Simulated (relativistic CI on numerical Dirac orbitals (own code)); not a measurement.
Calculated levels, Th17+

These numbers are calculated, not measured: Dirac-Coulomb-Breit CI, KLI orbitals optimised for each configuration, model QED (radiative potential, 1s self-energy scaled to tabulated hydrogen-like ionisation energies), unscaled Slater integrals (own radial code, finite nucleus).

Configurations in the expansion (outside the closed core [Kr] 4d10 4f14): 5s2.5p6.5d5, 5s2.5p6.5d4.5f, 5s2.5p5.5d6, 5s2.5p6.5d4.6s, 5s2.5p6.5d4.6p, 5s.5p6.5d6, 5s2.5p6.5d3.5f.6s, 5s2.5p6.5d3.6s.6p, 5s2.5p6.5d4.7s, 5s2.5p6.5d3.6s2, 5s2.5p6.5d2.5f.6s2, 5s2.5p6.5d2.6s2.6p, 5s2.5p6.5d2.6s2.7s, 5p6.5d7, 5p5.5d8. Double excitations out of closed p, d and f shells are left out; levels of such configurations are missing from the list, as are those of other unlisted configurations, and high levels can miss mixing partners.

The lowest level is 5s2.5p6.5d5 4P_5/2, with 30 % of that term; Hund's rules for 5s2.5p6.5d5 give 6S with J = 5/2, of which the calculation keeps J, while another term leads.

| No. | Configuration | Term | J | E (cm⁻¹) | % | Landé g | Lifetime (s) | jj configuration (%) |
| --- | --- | --- | --- | --- | --- | --- | --- | --- |
| 1 | 5s2.5p6.5d5 | 4P | 5/2 | 0.0 | 30 | 1.462 |  | 5d5/2 (85) |
| 2 | 5s2.5p6.5d5 | 6S | 5/2 | 44786.1 | 38 | 1.303 | 2.91e-04 | 5d3/2^3 5d5/2^2 (77) |
| 3 | 5s2.5p6.5d5 | 4G | 7/2 | 67241.9 | 38 | 1.157 | 4.89e-04 | 5d3/2^3 5d5/2^2 (98) |
| 4 | 5s2.5p6.5d5 | 4D | 3/2 | 68746.1 | 42 | 1.226 | 1.77e-04 | 5d3/2^3 5d5/2^2 (97) |
| 5 | 5s2.5p6.5d5 | 4G | 11/2 | 71946.4 | 42 | 1.132 |  | 5d3/2^3 5d5/2^2 (96) |
| 6 | 5s2.5p6.5d5 | 4G | 9/2 | 78394.7 | 41 | 1.150 | 4.17e-02 | 5d3/2^3 5d5/2^2 (92) |
| 7 | 5s2.5p6.5d5 | 4D | 5/2 | 81738.2 | 36 | 1.146 | 1.14e-03 | 5d3/2^3 5d5/2^2 (82) |
| 8 | 5s2.5p6.5d5 | 4P | 1/2 | 84761.1 | 52 | 1.833 | 7.49e-03 | 5d3/2^3 5d5/2^2 (81) |
| 9 | 5s2.5p6.5d5 | 2F | 7/2 | 92271.1 | 37 | 1.103 | 4.06e-03 | 5d3/2^3 5d5/2^2 (93) |
| 10 | 5s2.5p6.5d5 | 2D | 5/2 | 111539.0 | 33 | 1.244 | 1.04e-04 | 5d3/2^2 5d5/2^3 (76) |
| 11 | 5s2.5p6.5d5 | 2D | 3/2 | 113768.8 | 54 | 0.790 | 8.17e-04 | 5d3/2^3 5d5/2^2 (73) |
| 12 | 5s2.5p6.5d5 | 4D | 7/2 | 123811.0 | 51 | 1.218 | 2.09e-04 | 5d3/2^2 5d5/2^3 (96) |
| 13 | 5s2.5p6.5d5 | 2I | 11/2 | 127264.5 | 53 | 1.080 | 2.98e-04 | 5d3/2^2 5d5/2^3 (97) |
| 14 | 5s2.5p6.5d5 | 4G | 9/2 | 130431.0 | 52 | 1.148 | 3.05e-04 | 5d3/2^2 5d5/2^3 (91) |
| 15 | 5s2.5p6.5d5 | 4D | 1/2 | 133215.5 | 75 | 0.581 | 1.68e-04 | 5d3/2^2 5d5/2^3 (95) |
| 16 | 5s2.5p6.5d5 | 4P | 3/2 | 137205.1 | 53 | 1.196 | 9.32e-05 | 5d3/2^2 5d5/2^3 (94) |
| 17 | 5s2.5p6.5d5 | 2I | 13/2 | 138047.1 | 100 | 1.075 | 1.38e-03 | 5d3/2^2 5d5/2^3 (100) |
| 18 | 5s2.5p6.5d5 | 2F | 5/2 | 140528.9 | 41 | 1.020 | 1.78e-04 | 5d3/2^2 5d5/2^3 (92) |
| 19 | 5s2.5p6.5d5 | 2H | 9/2 | 151602.8 | 52 | 1.109 | 1.30e-04 | 5d3/2^2 5d5/2^3 (100) |
| 20 | 5s2.5p6.5d5 | 2G | 7/2 | 155088.0 | 61 | 0.991 | 4.95e-04 | 5d3/2^2 5d5/2^3 (99) |
| 21 | 5s2.5p6.5d5 | 4F | 5/2 | 156821.2 | 60 | 1.045 | 1.35e-04 | 5d3/2^2 5d5/2^3 (95) |
| 22 | 5s2.5p6.5d5 | 2D | 3/2 | 161173.6 | 88 | 0.828 | 3.22e-04 | 5d3/2^2 5d5/2^3 (73) |
| 23 | 5s2.5p6.5d5 | 2S | 1/2 | 168438.5 | 39 | 1.829 | 1.46e-04 | 5d3/2^2 5d5/2^3 (69) |
| 24 | 5s2.5p6.5d5 | 2G | 7/2 | 169300.4 | 42 | 1.052 | 2.15e-04 | 5d3/2^2 5d5/2^3 (89) |
| 25 | 5s2.5p6.5d5 | 2G | 9/2 | 183463.3 | 71 | 1.108 | 3.50e-04 | 5d3/2^2 5d5/2^3 (90) |
| 26 | 5s2.5p6.5d5 | 4P | 5/2 | 187893.1 | 35 | 1.244 | 5.61e-05 | 5d3/2 5d5/2^4 (88) |
| 27 | 5s2.5p6.5d5 | 4F | 7/2 | 203790.9 | 32 | 1.195 | 8.20e-05 | 5d3/2 5d5/2^4 (98) |
| 28 | 5s2.5p6.5d5 | 2D | 3/2 | 208434.9 | 48 | 1.003 | 1.01e-04 | 5d3/2 5d5/2^4 (55) |
| 29 | 5s2.5p6.5d5 | 2H | 11/2 | 209289.7 | 59 | 1.071 | 9.56e-05 | 5d3/2 5d5/2^4 (98) |
| 30 | 5s2.5p6.5d5 | 2D | 5/2 | 211585.4 | 67 | 1.138 | 1.28e-04 | 5d3/2^2 5d5/2^3 (66) |

Energies count from the lowest computed level; lifetimes are radiative, by E1, M1, E2, M2, E3 decay to levels of this space only; some are left blank where a channel outside the calculation adds to the decay or the decay crosses a small, uncertain gap. Filled j subshells are mostly left out of the jj labels.

The mean weight of the leading LS term, summed over parents, in these 30 levels is 51 %, and that of the leading jj configuration (from the same eigenvectors) 88 %, so jj coupling describes them better and the LS labels are nominal.

At this charge energies of transitions that change n are usually good to better than 1 %, and those within a shell (Δn = 0) to a few per cent. Terms inside the open d or f shell come out 10 to 20 % too wide with unscaled integrals.

LS names give the leading component of a level, which can be under half, so a name can repeat, a term be missing and a line seem to break the LS rules.

Timing: the calculation behind this took 1.7 s on one thread of Arm Neoverse V2. The host was shared with other jobs, which can slow a run.
